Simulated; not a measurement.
A nudged elastic band was laid between two geometries of CH₄O₂Si (8 atoms, charge 0, multiplicity 1).

Level of theory: RKS PBE0-D4/def2-SVP.

```json
{
 "movable images": "9",
 "climbing image": "yes",
 "spring": "5.0 eV/Å²",
 "optimiser": "quadratic models (default)",
 "start path": "through a guess of the saddle point",
 "force threshold": "0.05 eV/Å",
 "iteration limit": "60",
 "end points": "relaxed"
}
```

Image 0:

```xyz
8
Properties=species:S:1:pos:R:3
O -1.409 1.227 -0.540
Si 0.013 0.715 0.112
C 0.510 -1.010 0.356
O 1.044 -0.238 -0.792
H -1.889 0.613 -1.104
H 0.564 1.864 0.851
H -0.123 -1.855 0.046
H 1.288 -1.318 1.070
```

Image 10:

```xyz
8
Properties=species:S:1:pos:R:3
O -1.071 1.171 0.014
Si 0.937 0.710 0.646
C 0.537 -1.090 0.326
O 0.911 -0.267 -0.796
H -0.894 0.715 -0.833
H -1.182 2.107 -0.200
H -0.499 -1.461 0.291
H 1.260 -1.887 0.552
```

Q: Which bonds break or form, and what moves?

A: Bonds broken: Si2–H6. Bonds formed: O1–H6.

Q: What energy profile does the band end with?

A: The run converged. The highest image is number 5 of 0 to 10, 3.04 eV above the first end and 1.56 eV above the last; the last end lies 1.48 eV above the first. Neighbouring images differ by up to 1.3 eV, so the band resolves the path poorly. A vibrational analysis at the climbing image gives one clearly imaginary mode, 1493i cm⁻¹: a first-order saddle point. The orbitals stay closed-shell, which can raise the energy where a bond breaks towards radicals; this wasn't checked here.

```tsv
image	path coordinate (Å)	energy (eV)	Si2–H6 (Å)	O1–H6 (Å)
0	0.00	0.00	1.47	2.50
1	0.42	0.05	1.47	2.51
2	0.85	0.17	1.48	2.51
3	1.27	0.68	1.48	2.22
4	1.70	1.99	1.50	1.79
5	2.12	3.04	1.61	1.35
6	2.48	2.27	1.85	1.04
7	2.83	1.75	2.23	0.97
8	3.19	1.58	2.50	0.97
9	3.54	1.51	2.62	0.97
10	3.90	1.48	2.68	0.97
```

Q: What is the geometry of the highest image?

A: 
```xyz
8
Properties=species:S:1:pos:R:3
O -1.344 1.169 -0.142
Si 0.352 0.671 0.410
C 0.632 -1.146 0.374
O 0.980 -0.348 -0.789
H -1.516 1.038 -1.091
H -0.389 2.073 0.156
H -0.208 -1.838 0.211
H 1.492 -1.619 0.871
```

The band took 10 iterations and about 3 core-minutes.

Run time: 3.5 min on 1 thread of Intel(R) Xeon(R) Platinum 8488C (Sapphire Rapids), on a shared host, peak memory 0.25 GiB.
